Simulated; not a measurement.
Values are calculated unless marked as measured or tabulated.
The vanadium ion V2+, 21 electrons, occupied as [Ar] 3d3.

Code: a radial shooting solver on a logarithmic mesh with Libxc functionals. Model: scalar-relativistic Kohn-Sham, r2SCAN, spin-polarised, spherical densities, finite nucleus; open shells are filled with parallel spins first; meta-GGA in the generalised Kohn-Sham scheme; Fermi nuclear charge, rms radius 3.6002 fm.

Energy parts (eV):
part                      energy
total                 -25809.443
kinetic                26050.277
electron-nucleus      -61086.040
Hartree                10452.923
exchange-correlation   -1226.603

Orbitals (lengths in bohr, moments of r in powers of bohr):
orbital  occ.  eigenvalue (eV)       <r^4>
1s down     1        -5402.173  0.00009099
1s up       1        -5402.136  0.00009100
2s up       1        -627.0245     0.02206
2s down     1        -625.6899     0.02188
2p up       3        -524.8329     0.01764
2p down     3        -523.8105     0.01744
3s up       1         -90.5766       1.736
3s down     1         -86.7482       1.761
3p up       3         -63.2641       2.534
3p down     3         -59.4183       2.573
3d up       3         -22.3257       10.51
3d down     0         -18.3293       12.31
4s up       0         -17.5478       115.3
4p up       0         -12.5227       237.7

The highest occupied level is 3d up at -22.326 eV. For comparison, the ionisation energy in NIST's Atomic Spectra Database is 29.311 eV (measured). In exact Kohn-Sham theory the highest level is minus the ionisation energy, but local and semilocal functionals leave it too shallow, through self-interaction and a potential that decays too fast; potentials with the right tail come closer. Summed over all electrons, <r^2> = 16.56 bohr^2, which gives a Langevin (diamagnetic) susceptibility term of -13.1 x 10^-6 cm^3/mol. The density falls to 0.001 e/bohr^3 at r = 3.11 bohr. The spin density at the nucleus is -0.744 e/bohr^3 (1s 0.027, 2s -1.321, 3s 0.550).

Timing: the calculation behind this needed 0.19 s of wall time on one thread (processor not recorded).
